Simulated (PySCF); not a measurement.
Structure with atom numbers: `[CH:1]#[C:2][CH2:3][SiH3:4]` (H(Xn): hydrogen on atom n).

All values are calculated (PySCF 2.14.0 with density-fitted response routines): geometry: GFN2-xTB, NMR shieldings at PBE0/pcSseg-1/GIAO. Relativity neglected, no solvent model, fast rotation and ring inversion assumed for equivalent nuclei, one computed conformer.

Referencing at the same level of theory: TMS for $^{13}$C (σref 186.93) and $^{1}$H (σref 31.72) and $^{29}$Si (σref 349.16).

```json
{"atoms": "H(C3)", "nucleus": "$^{1}$H", "count": "2", "Hirshfeld charge": "0.06", "δ (ppm)": "1.81"}
{"atoms": "C3", "nucleus": "$^{13}$C", "count": "1", "Hirshfeld charge": "-0.14", "δ (ppm)": "?"}
{"atoms": "C2", "nucleus": "$^{13}$C", "count": "1", "Hirshfeld charge": "-0.05", "δ (ppm)": "85.8"}
{"atoms": "Si4", "nucleus": "$^{29}$Si", "count": "1", "Hirshfeld charge": "0.33", "δ (ppm)": "?"}
{"atoms": "H(Si4)", "nucleus": "$^{1}$H", "count": "3", "Hirshfeld charge": "-0.07", "δ (ppm)": "3.98"}
{"atoms": "H(C1)", "nucleus": "$^{1}$H", "count": "1", "Hirshfeld charge": "0.09", "δ (ppm)": "1.29"}
{"atoms": "C1", "nucleus": "$^{13}$C", "count": "1", "Hirshfeld charge": "-0.13", "δ (ppm)": "73.3"}
```

**Question.** Estimate the values marked ?.

**Answer.** 
- C3: -0.5 ppm, propargylic sp3 CH2 bonded to Si; an electropositive neighbour leaves it electron-rich and shielded
- Si4: -68.4 ppm, silicon bonded to C, 3 H

Shifts are as computed. Against solution values, carbons near 30 ppm lie about +3 ppm off and those near 130 ppm about +5 ppm. Of 1211 compounds with measured shifts, 218 miss one by over three times the rms of a fit or turn the order of signals round; such compounds aren't used in these exercises.

Time and hardware: the PBE0/pcSseg-1 NMR shielding run behind this (10 atoms in its input) took 24 s of wall time on one thread (processor not recorded).
